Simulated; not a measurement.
Results of a calculation; reference values are marked as such.
Q: Spin polarisation of the 4f13 shell in Tm. Start: [Xe] 4f(up 6.5, down 6.5) 6s2; electrons of 4f are moved from spin down to spin up, other shells keep equal spins. Level of theory: scalar-relativistic Kohn-Sham, PBE, spin-polarised, spherical densities, point nucleus (a radial shooting solver on a logarithmic mesh with Libxc functionals). Estimate the energy gained and the exchange splitting at a moment of 1 Bohr magnetons.

A: At moment 1 the spin-polarisation energy is -0.191 eV and the 4f exchange splitting 0.765 eV, that is 0.765 eV per Bohr magneton; E = -I m^2/4 would give I = 0.766 eV.

Of two timed runs behind this, the shorter took 0.65 s of wall time and the longer 0.75 s, on one thread (processor not recorded).
